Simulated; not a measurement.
System: SeO2, charge 0, multiplicity 3. 
Structure (B3LYP-D3(BJ)/def2-TZVP minimum search):
```xyz
3

O     -1.2548     0.7275    -0.0001
Se     0.0274    -0.3827    -0.0002
O      1.1383     0.8989     0.0009
```
Charge 0, spin multiplicity 3.

Computed values are from the program. Frozen core in correlated methods unless marked; unrestricted references for open shells; no spin-orbit coupling. Frozen are the shells of the preceding noble gas and the d and f shells that filled before the atom's block. No relativistic terms.

The UHF reference is spin-contaminated (<S^2> 0.13 over the pure value in the largest basis). In the largest basis the Hartree-Fock reference is not the lowest determinant (it is unstable), so HF and MP2 rows are strained. 

Problem. What is the highest harmonic wavenumber at B3LYP-D3(BJ)/def2-TZVP?

Solution. 849 cm⁻¹.

Problem. What is the dipole moment at CCSD(T)/aug-cc-pVDZ?

Solution. 2.96 D.

Problem. What is the T1 diagnostic at CCSD/cc-pVQZ?

Solution. 0.038.

Problem. What is the zero-point energy at B3LYP-D3(BJ)/def2-TZVP, harmonic?

Solution. 2.2 kcal/mol.
